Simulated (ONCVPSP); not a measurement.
Plane-wave convergence, ONCV potential for Sm

samarium, optimised norm-conserving Vanderbilt (ONCV), made with ONCVPSP 4.0.1 (PBE, scalar-relativistic). Core [Kr] 4d10, reference 4f6 5s2 5p6 6s2. Waves: 5s+6s: rc 1.80 bohr, ncon 4, nbas 9, qcut 6.1 1/bohr, 2 projectors; 5p: rc 2.60 bohr, ncon 4, nbas 9, qcut 5.8 1/bohr, 2 projectors, debl 2.7 Ha; d scattering state at 0.37 Ha: rc 2.40 bohr, ncon 4, nbas 7, qcut 3.9 1/bohr, 2 projectors, debl 3.3 Ha; 4f: rc 1.05 bohr, ncon 3, nbas 7, qcut 19.5 1/bohr, 2 projectors, debl 0.8 Ha. Local part: polynomial inside 0.70 bohr (lpopt 5, dvloc0 4 Ha). Core correction: Teter function fitted to the true core (icmod 2), fcfact 0.2.

In the d channel the program set the typed energies aside and used 0.050, 3.350 Ha.

For each optimised wave give the share of its norm inside rc, the residual kinetic energy above qcut (Ha) and the cutoffs (Ha) for errors of 10, 1, 0.1 and 0.01 mHa per electron.

| wave | norm inside rc | residual KE | 10 mHa | 1 mHa | 0.1 mHa | 0.01 mHa |
| --- | --- | --- | --- | --- | --- | --- |
| 5s | 0.813 | 2.5e-05 | 11.3 | 14.5 | 16.9 | 33.7 |
| 6s | 0.037 | 6.1e-06 | 8.3 | 12.6 | 15.5 | 18.1 |
| 5p | 0.931 | 1.6e-08 | 4.8 | 6.2 | 7.5 | 11.4 |
| p projector 2 | 0.161 | 8.1e-07 | 5.0 | 7.1 | 12.6 | 14.8 |
| d projector 1 | 0.063 | 8.1e-05 | 3.4 | 5.5 | 7.5 | 15.8 |
| d projector 2 | 0.158 | 1.0e-02 | 7.6 | 9.9 | 19.8 | 32.5 |
| 4f | 0.646 | 3.5e-05 | 116.9 | 138.7 | 159.6 | not reached |
| f projector 2 | 0.053 | 2.9e-09 | 93.6 | 117.7 | 137.8 | 154.1 |

The occupied waves need 139 Ha and 160 Ha for 1 and 0.1 mHa. Note: ghosts flagged at negative energy: s at -695.1 eV, p at -171.4 eV; GHOST(+) flagged for d at 109.1 eV. A true bound ghost makes a file unfit for plane-wave use. Tests left out (the all-electron energies of this program are off by 10 to 40 meV for near-neutral 4f atoms).

Timing: the ONCVPSP run behind this took 4.7 s (wall time) on one thread (processor not recorded).
